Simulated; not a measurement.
Total energies of cyclo-(Me2SnCH2)2 (C₆H₁₆Sn₂) from the program at PBE0-D4/def2-TZVP, gas phase (1 Eh = 27.2114 eV = 2625.5 kJ/mol). The reference geometry is relaxed at PBE-D4/def2-SVP.

| state | geometry | energy (Eh) |
| --- | --- | --- |
| charge 0 singlet | reference | -666.67290 |
| charge 1 doublet | reference | -666.37829 |
| charge 1 doublet | relaxed at PBE-D4/def2-SVP | -666.38928 |
| charge -1 doublet | reference | -666.62720 |
| free Sn atom (triplet) | – | -214.25870 |
| free C atom (triplet) | – | -37.80537 |
| free H atom (doublet) | – | -0.50104 |

In the def2 sets Sn takes a core potential; there is no spin–orbit coupling.

(1) Work out the vertical ionisation energy to the doublet.

(2) Work out the vertical electron affinity, to the doublet.

(3) Give the fundamental gap IE − EA, the Mulliken electronegativity (IE + EA)/2 and the hardness (IE − EA)/2.

(4) How much does the charge 1 doublet relax, and what is the adiabatic ionisation energy?

(5) What is the binding energy per atom against free atoms?

(1) E(charge 1 doublet) − E(charge 0 singlet) = -666.37829 − (-666.67290) = 0.29461 Eh = 8.02 eV. For comparison, −ε of the highest occupied level is 6.52 eV at this level, 1.50 eV less.

(2) E(charge 0 singlet) − E(charge -1 doublet) = -666.67290 − (-666.62720) = -0.04570 Eh = -1.24 eV; negative, so the extra electron isn't bound. The basis lacks diffuse functions, which makes affinities too small.

(3) From the values in Eh: IE − EA = 0.29461 − (-0.04570) = 0.34031 Eh = 9.26 eV; (IE + EA)/2 = 3.39 eV; (IE − EA)/2 = 4.63 eV. The HOMO–LUMO gap of the same run is 6.68 eV, 2.58 eV smaller than the fundamental gap.

(4) Relaxation: -666.37829 − (-666.38928) = 0.01099 Eh = 0.30 eV. Adiabatic ionisation energy: 0.28362 Eh = 7.72 eV, without zero-point energy. 

(5) Atoms: 2 × (-214.25870) + 6 × (-37.80537) + 16 × (-0.50104) = -663.36626 Eh. Binding: -663.36626 − (-666.67290) = 3.30664 Eh = 89.98 eV, or 3.75 eV for each of 24 atoms (no zero-point energy, no counterpoise term).

At PBE0-D4/def2-TZVP the highest occupied level of the charge -1 doublet lies above zero (up to 2.40 eV). By energy differences it is unbound by 1.24 eV (vertical, against the charge 0 singlet, at PBE0-D4/def2-TZVP) and held by the finite basis.

Run times: 4 timed runs behind this (PBE0-D4/def2-TZVP single point; inputs of 24 atoms) took 5.5 to 12 s of wall time each, on one NVIDIA H100 GPU, with 2 threads of AMD EPYC 7R13. Launch command: `dft run in.yaml --threads 2 --pin off --events-out ev --progress --plain --max-ram 32768MiB --backend cuda --devices 0, --max-vram 18GiB`. The hosts and some GPUs were shared with other jobs. The program was a development build.
